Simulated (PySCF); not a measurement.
Ga2(mu-OMe)2(Cl)4 (C2H6Cl4Ga2O2), SMILES C[O][Ga]([Cl])[Cl].C[O][Ga]([Cl])[Cl] (of the two monomers; the molecule is their bridged dimer), neutral, multiplicity 1.

Geometry optimised at r2SCAN-D4/def2-SVP. The isomer is the one that the SMILES or the coordinates give; other isomers of the formula were not compared. The values are those of a single conformer.

Calculation: PBE/def2-SVP (PySCF).

Estimate the frontier levels, gap, dipole moment and polarisability. (Estimate from the structure and the level; the computed values follow.)


```yaml
highest_occupied_level: -7.44 eV
lowest_empty_level: -2.09 eV
orbital_gap: 5.35 eV
dipole_moment: 0.00 D
quadrupole, principal values (traceless, Buckingham form, about the centre of nuclear charge): -16.72, -8.66, 25.37 D·Å
mean_static_polarisability: 110.7 bohr³ (16.41 Å³)
polarisability_principal_values: 96.4, 114.8, 121.0 bohr³
```
